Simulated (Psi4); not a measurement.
Input for Psi4:
```
memory 2 GB

molecule mol {
0 1
C     1.427456   -0.352530    0.804101
Se    0.018572    0.177668   -0.439477
C    -1.491744   -0.262468    0.717145
H     1.320476   -1.409446    1.036687
H     2.381536   -0.173149    0.317011
H     1.351604    0.247522    1.707869
H    -1.464083   -1.323538    0.953742
H    -2.402307   -0.025560    0.174512
H    -1.432956    0.333430    1.624923
}

set {
  basis 6-311g**
  reference rks
}

energy('cam-b3lyp')
print_variables()
```

Give the total energy at the level Psi4 with CAM-B3LYP/6-311G**.

-2481.428890 Ha

Predict the nuclear repulsion energy at this geometry, which doesn't depend on the functional or basis.

186.3433 Eh

Roughly what does it cost on one core?

very roughly 15 core-seconds.
